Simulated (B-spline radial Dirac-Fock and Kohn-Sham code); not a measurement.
## K emission of Sg²⁺

System: Sg²⁺ in the configuration [Rn] 5f14 6d3 7s1 (predicted ground configuration).

Level of theory: independent-particle rates on relativistic LDA orbitals of the hole state (multipoles up to L = 3, Coulomb Auger matrix elements, transition energies from Dirac-Fock); a radial finite-basis atomic code.

| line | multipole | energy (eV) | rate (s⁻¹) | share (%) |
| --- | --- | --- | --- | --- |
| K-L1 | M1 | 131917.4 | 8.50e+14 | 0.352 |
| Kα2 | E1 | 132949.8 | 7.47e+16 | 31.0 |
| Kα1 | E1 | 140818.9 | 1.10e+17 | 45.7 |
| K-M1 | M1 | 156007.9 | 2.75e+14 | 0.114 |
| Kβ3 | E1 | 156484.3 | 1.28e+16 | 5.30 |
| Kβ1 | E1 | 158376.3 | 2.63e+16 | 10.9 |
| Kβ5'' | E2 | 159100.4 | 6.16e+14 | 0.255 |
| Kβ5' | E2 | 159442.1 | 6.36e+14 | 0.264 |
| K-N1 | M1 | 162290.9 | 8.44e+13 | 0.0350 |
| Kβ2'' | E1 | 162516.5 | 3.30e+15 | 1.37 |
| Kβ2' | E1 | 163047.3 | 7.32e+15 | 3.04 |
| K-N4 | E2 | 163396.8 | 2.00e+14 | 0.0830 |
| K-N5 | E2 | 163487.4 | 2.09e+14 | 0.0867 |
| K-O2 | E1 | 164232.1 | 9.02e+14 | 0.374 |
| K-O3 | E1 | 164374.2 | 1.99e+15 | 0.827 |
| K-O4 | E2 | 164518.1 | 5.03e+13 | 0.0208 |
| K-O5 | E2 | 164539.1 | 5.18e+13 | 0.0215 |
| K-P2 | E1 | 164675.7 | 1.74e+14 | 0.0722 |
| K-P3 | E1 | 164702.2 | 3.40e+14 | 0.141 |

The listed lines hold 100.0 % of the radiative rate. The radiative width is 159 eV in the length form and 163 eV in the velocity form; the two differ because the transition energies are not eigenvalue differences of the potential that gave the orbitals. Kα2/Kα1 is 0.677 and Kβ/Kα is 0.299.

Values without a named source are computed, but for edge energies of neutral atoms, which are taken from tables.
